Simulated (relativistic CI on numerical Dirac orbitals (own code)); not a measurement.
Radial parameters of Lr⁸⁴⁺

Method of calculation: Dirac-Coulomb-Breit CI, orbitals from a KLI potential per configuration, QED by a radiative potential, unscaled Slater integrals (own radial code, finite nucleus).

Slater integrals F^k, G^k are unscaled and averaged over j, outside the closed core [Ne]; ζ comes from projecting the Hamiltonian with its Breit term on Σ l·s of the shell.

- 3s²3p⁶3d: ζ(3d) = 1.151e+06 cm⁻¹; <r>(3d) = 0.1106, <r^2>(3d) = 0.01415 (bohr units).
- 3s²3p⁵3d²: ζ(3p) = 9.7736e+06, F^2(3d,3d) = 924170, F^4(3d,3d) = 597600, F^2(3p,3d) = 801040, G^1(3p,3d) = 844930, G^3(3p,3d) = 563960, ζ(3d) = 1.1456e+06 cm⁻¹; <r>(3p) = 0.121, <r^2>(3p) = 0.01715, <r>(3d) = 0.1107, <r^2>(3d) = 0.01417 (bohr units).
- 3s3p⁶3d²: F^2(3d,3d) = 924040, F^4(3d,3d) = 597510, G^2(3s,3d) = 703090, ζ(3d) = 1.1497e+06 cm⁻¹; <r>(3s) = 0.1177, <r^2>(3s) = 0.01599, <r>(3d) = 0.1107, <r^2>(3d) = 0.01417 (bohr units).

Question: Give the Racah parameters of the d shell in 3s²3p⁵3d².

Answer: B = F²/49 − 5F⁴/441 = 12085 cm⁻¹ and C = 35F⁴/441 = 47429 cm⁻¹.

Averages of the first 10 configurations, taken without configuration mixing, which lowers the lowest level and can move excited configurations by several eV; other configurations of the list can lie among them:

| Configuration | Parity | States | Average energy above the lowest level (eV) |
| --- | --- | --- | --- |
| 3s²3p⁶3d | even | 10 | 215.5 |
| 3s²3p⁵3d² | odd | 270 | 1453.1 |
| 3s3p⁶3d² | even | 90 | 3045.9 |
| 3s²3p⁶4s | even | 2 | 4462.6 |
| 3s²3p⁶4p | odd | 6 | 5081.5 |
| 3s²3p⁶4d | even | 10 | 5585.5 |
| 3s²3p⁵3d4s | odd | 120 | 5685.7 |
| 3s²3p⁶4f | odd | 14 | 5828.3 |
| 3s²3p⁵3d4p | even | 360 | 6305.3 |
| 3p⁶3d³ | even | 120 | 5894.2 |

Run time: the run behind this took 0.92 s (wall time) on one thread of Arm Neoverse N1. The host was shared with other jobs, which can slow a run.
